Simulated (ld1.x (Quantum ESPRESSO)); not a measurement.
Building the ultrasoft potential for Pa (Z = 91) (PBEsol, scalar-relativistic).

* Element: protactinium
* Generator: ld1.x (Quantum ESPRESSO) 7.5
* Type: ultrasoft
* Functional: PBEsol
* Relativity: scalar-relativistic
* Frozen core: [Xe] 4f14 5d10
* Valence charge: 13
* Reference configuration: 5f2 6s2 6p6 6d1 7s2 7p0
* Partial waves: 6s (bound): rcut 1.90, rcutus 2.15 bohr; 7s (bound): rcut 1.90, rcutus 2.15 bohr; 6p (bound): rcut 2.75, rcutus 3.60 bohr; 7p (bound, empty): rcut 2.75, rcutus 3.60 bohr; 6d (bound): rcut 3.15, rcutus 3.35 bohr; 6d channel at 0.6 Ry: rcut 3.15, rcutus 3.35 bohr; 5f (bound): rcut 1.75, rcutus 1.90 bohr; 5f channel at 1.4 Ry: rcut 1.75, rcutus 1.90 bohr
* Local potential: all-electron potential smoothed inside 1.45 bohr (lloc = -1)
* Core correction: none
* Augmentation charge: built from norm-conserving waves at rcut, not smoothed further

Question: Does the generator finish with these settings?

Answer: Yes, a potential is produced.

Question: Is the overlap operator S = 1 + Σ q|β⟩⟨β| positive definite (Bessel basis up to 400 Ry)?

Answer: No: its lowest eigenvalue is -1.808, in the d channel, so the generalised eigenproblem breaks down once the basis is large enough.

Its largest configuration-test error is +598 meV (5f2 6s2 6p6 6d1 7s1 7p0). Test run stopped at test 2 of 7 (negative rho).

A Bessel basis up to 400 Ry misses an occupied level by 1.05 Ry, so cutoffs and ghosts were not judged. Its overlap operator is not positive definite in a basis up to 400 Ry (lowest eigenvalue p -0.97, d -1.81), so the file is unfit for use: the generalised eigenproblem breaks down once the basis is large enough, and its test numbers describe a broken file. The potential misses its own reference levels by up to 1.4 eV, so it is not fit for use.

Cost: the run behind this took 1.9 s of wall time on one thread (processor not recorded).
